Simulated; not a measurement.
The numbers below are computed, except where a source is named.
All-electron atom: Ir+ in [Xe] 4f14 5d7 6s0.75 6p0.25 (fractional occupations, a model configuration). Code: a radial shooting solver on a logarithmic mesh with Libxc functionals. Model: scalar-relativistic Kohn-Sham, Wu-Cohen GGA, spin-unpolarised, spherical densities, finite nucleus; Fermi nuclear charge, rms radius 5.4032 fm.

Normalised radial functions P(r) = r R(r), r in bohr:

r	5d
0.001421	0.0000
0.001667	0.0000
0.001941	0.0000
0.002278	0.0001
0.002652	0.0001
0.003112	0.0001
0.003623	0.0002
0.004251	0.0003
0.004949	0.0005
0.005761	0.0007
0.006761	0.0011
0.007871	0.0017
0.009237	0.0025
0.01075	0.0038
0.01262	0.0057
0.01469	0.0084
0.01724	0.0125
0.02007	0.0180
0.02355	0.0263
0.02742	0.0371
0.03217	0.0526
0.03746	0.0718
0.04361	0.0961
0.05117	0.1272
0.05957	0.1610
0.06991	0.1987
0.08138	0.2321
0.09551	0.2576
0.1112	0.2641
0.1305	0.2426
0.1519	0.1874
0.1782	0.0903
0.2075	-0.0328
0.2416	-0.1695
0.2835	-0.3001
0.33	-0.3802
0.3873	-0.3889
0.4509	-0.3110
0.5291	-0.1435
0.616	0.0736
0.7228	0.3251
0.8415	0.5468
0.9875	0.7258
1.15	0.8232
1.349	0.8442
1.571	0.7967
1.828	0.7018
2.146	0.5731
2.498	0.4425
2.931	0.3126
3.412	0.2071
4.005	0.1222
4.662	0.0671
5.471	0.0317
6.369	0.0136
7.474	0.0047
8.701	0.0014
10.21	0.0003
11.89	0.0001

5d: eigenvalue -15.756 eV, 2 radial nodes at r = 0.200, 0.587 bohr, <r> = 1.67 bohr, 90 % of the charge inside 2.59 bohr.

Cost: the calculation behind this took 0.18 s of wall time on one thread (processor not recorded).
